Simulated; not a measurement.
Reaction (formal exchange of groups at a C–C bond): `BC[CH2][ZnH]` + `C1CO1` → `BCC1CO1` + `[CH3][ZnH]`

Isolated molecules relaxed with PBE0-D4/def2-TZVP; ΔE leaves out vibrations. CCSD(T)/CBS is the MP2 limit (def2-TZVPP, def2-QZVPP) plus CCSD(T) − MP2 in def2-TZVPP, frozen cores. Scalar relativity is left out up to krypton. One conformer a species, not always the lowest.

```tsv
level	ΔE (kJ/mol)
CCSD(T)/def2-TZVPP	-38.3
MP2/def2-QZVPP	-39.9
SCS-MP2/def2-QZVPP	-39.2
HF/CBS(def2)	-43.4
```

Task: What does CCSD(T)/CBS give? (An estimate is asked.)

Result: the program gave: -38.7 kJ/mol. The listed levels differ from it by 0.4, -1.2, -0.5, -4.7 kJ/mol.

Largest T1 diagnostic among the species: 0.014.

In def2-TZVPP, CCSD(T) changes the Hartree–Fock value by +5.1 kJ/mol (the triples alone add +0.6 kJ/mol) and MP2 changes it by +3.8 kJ/mol.

CCSD(T)/CBS has its own doubt, a few kJ/mol, so smaller differences from it don't rank the levels.

Wall times of runs on species here: CCSD(T)/def2-TZVPP single point (2 runs), 5.5 s to 2.5 min each. They ran on 2 to 4 threads of Arm Neoverse V1 (where recorded). Some shared hosts; development build.
